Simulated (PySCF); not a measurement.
silanone (H₂OSi), singlet, geometry from GFN2-xTB; PySCF with MP2/def2-SVP.

A correct input:

The PySCF input:
```python
from pyscf import gto, scf, mp

mol = gto.Mole()
mol.atom = '''
Si
O  1 1.503998
H  1 1.456109 2 124.863639
H  1 1.456109 3 110.272722 2 -179.999999
'''
mol.basis = 'def2-svp'
mol.verbose = 4
mol.build()

mf = scf.RHF(mol)
mf.kernel()

pt = mp.MP2(mf)
pt.kernel()
print('E(MP2) = %.10f' % pt.e_tot)
mf.analyze()
```

It converges to -365.07431 Eh.

Edit:
```diff
 mol.basis = 'def2-svp'
+mol.max_memory = 4
 mol.build()
```

Predict the outcome of the edited job.

max_memory was typed in GB, but PySCF reads MB. The program accepts it and gives the same energy as the correct input, -365.07431 Eh, so here the slip does no harm.

Edit:
```diff
 mol.basis = 'def2-svp'
+mol.spin = 1
 mol.build()
```

What does the program do after this edit?

spin was given the multiplicity 2S+1, but PySCF reads 2S. The program stops before any SCF cycle: `RuntimeError: Electron number 24 and spin 1 are not consistent`.

Edit:
```diff
 mol.basis = 'def2-svp'
+mol.spin = 2
 mol.build()
-mf = scf.RHF(mol)
+mf = scf.UHF(mol)
 mf.kernel()
```

Predict the outcome of the edited job.

The spin was typed as 2, another state of the same parity. The run ends without an error, but with the wrong result: -364.90607 Eh against -365.07431 Eh for the correct input (105.6 kcal/mol). Signs: electrons (alpha, beta) 13, 11 in place of 12, 12; <S^2> 2.02 in place of 0.00; MP2 correlation energy -0.2344 Eh in place of -0.2991 Eh.

Edit:
```diff
 mf = scf.RHF(mol)
+mf.max_cycle = 2
 mf.kernel()
```

What happens when this is run?

max_cycle is too small for the SCF. The run doesn't converge: `SCF not converged.`.
